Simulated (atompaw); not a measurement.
## platinum (Pt) PAW (atompaw): all-electron and pseudo phase curves

atompaw 4.2.0.5 input, output lines left out:

```
Pt 78
LDA-PW scalarrelativistic loggrid 2001 logderivrange -10 5 376
6 6 5 4 0 0
6 0 1
6 1 0
5 2 9
0 0 0
c
c
c
c
v
v
c
c
c
v
v
c
c
v
c
2
2.25 1.85 2.25 1.50
n
n
y
4.5
n
custom polynom vanderbiltortho besselshape
3 0.5 troulliermartins
1.40
2.25
1.60
2.25
2.25
2.25
```

The phase is arctan(r·u′/u) with u = r·R(r), unwrapped; energies in Ry, scanned from -10 to 5 Ry. A pole is an energy at which the radial function vanishes at the test radius. The pseudo phase is shifted by a multiple of π to meet the all-electron one at the reference energy, and phase errors are pseudo minus all-electron; the curves can meet again beyond the range given. Levels narrower than the energy grid can be missing from the lists of poles.

Task: For each channel, where are the poles, and over which energies does the pseudopotential scatter like the atom?

Result:

```json
{"channel": "s", "radius (bohr)": "2.26", "reference energy (Ry)": "-0.44", "poles, all-electron": "-7.48, 3.36", "poles, pseudo": "-7.48, 3.12", "unbroken range about the reference energy with phases within 0.05 rad": "below 4.8", "phase error 1 Ry above the reference energy (rad)": "-0.004"}
{"channel": "p", "radius (bohr)": "2.26", "reference energy (Ry)": "-0.07", "poles, all-electron": "-4.00", "poles, pseudo": "-4.00", "unbroken range about the reference energy with phases within 0.05 rad": "the whole range", "phase error 1 Ry above the reference energy (rad)": "+0.000"}
{"channel": "d", "radius (bohr)": "2.26", "reference energy (Ry)": "-0.47", "poles, all-electron": "0.30", "poles, pseudo": "0.30", "unbroken range about the reference energy with phases within 0.05 rad": "the whole range", "phase error 1 Ry above the reference energy (rad)": "+0.002"}
```

Phases in the d channel:

```
E (Ry)  all-electron  pseudo
-10.00         1.430   1.430
 -9.52         1.426   1.427
 -9.04         1.422   1.423
 -8.56         1.418   1.419
 -8.08         1.413   1.414
 -7.60         1.408   1.409
 -7.12         1.402   1.403
 -6.64         1.396   1.397
 -6.16         1.389   1.390
 -5.68         1.381   1.382
 -5.20         1.371   1.372
 -4.72         1.360   1.361
 -4.24         1.347   1.348
 -3.76         1.330   1.331
 -3.28         1.309   1.310
 -2.80         1.279   1.281
 -2.32         1.236   1.238
 -1.84         1.162   1.165
 -1.36         0.999   1.002
 -0.88         0.368   0.372
 -0.40        -1.111  -1.110
  0.08        -1.498  -1.497
  0.56        -1.632  -1.630
  1.04        -1.711  -1.709
  1.52        -1.777  -1.775
  2.00        -1.847  -1.844
  2.48        -1.935  -1.933
  2.96        -2.070  -2.066
  3.44        -2.312  -2.308
  3.92        -2.816  -2.813
  4.40        -3.577  -3.577
  4.88        -4.077  -4.076
```

The atompaw run behind this took 9.9 s on one thread (processor not recorded).
